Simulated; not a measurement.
Species: Og I. Configuration: [Rn] 5f14 6d8 7s2 7p6 7d2 (a chosen configuration; the ground configuration is not known). Calculated with a radial shooting solver on a logarithmic mesh with Libxc functionals: scalar-relativistic Kohn-Sham, PBEsol, spin-unpolarised, spherical densities, finite nucleus; Fermi nuclear charge, rms radius 6.14 fm (estimated from 0.836 A^(1/3) + 0.57 fm).

Radial electron density D(r) = 4 pi r^2 rho(r):

| r (bohr) | D(r) (e/bohr) |
|---|---|
| 0.0005966 | 60.26 |
| 0.0008416 | 82.53 |
| 0.001178 | 108.8 |
| 0.001648 | 138.0 |
| 0.002306 | 166.6 |
| 0.003253 | 188.4 |
| 0.004552 | 194.8 |
| 0.00637 | 183.1 |
| 0.008913 | 162.8 |
| 0.01257 | 160.5 |
| 0.01759 | 198.1 |
| 0.02462 | 246.4 |
| 0.03445 | 239.3 |
| 0.0486 | 199.1 |
| 0.068 | 231.4 |
| 0.09516 | 243.1 |
| 0.1332 | 178.2 |
| 0.1878 | 199.3 |
| 0.2628 | 142.0 |
| 0.3678 | 84.88 |
| 0.5147 | 82.53 |
| 0.726 | 45.57 |
| 1.016 | 25.17 |
| 1.422 | 12.17 |
| 1.989 | 6.496 |
| 2.806 | 2.890 |
| 3.927 | 0.8818 |
| 5.495 | 0.3273 |
| 7.689 | 0.1276 |
| 10.85 | 0.02580 |
| 15.18 | 0.002328 |

D(r) has 5 maxima, at r = 0.00434, 0.0282, 0.0837, 0.195, 0.446 bohr, and minima at 0.0110, 0.0506, 0.142, 0.368 bohr, inside which lie 1.76, 10.37, 30.17, 62.95 electrons.

Cost: the calculation behind this needed 0.28 s of wall time on one thread (processor not recorded).
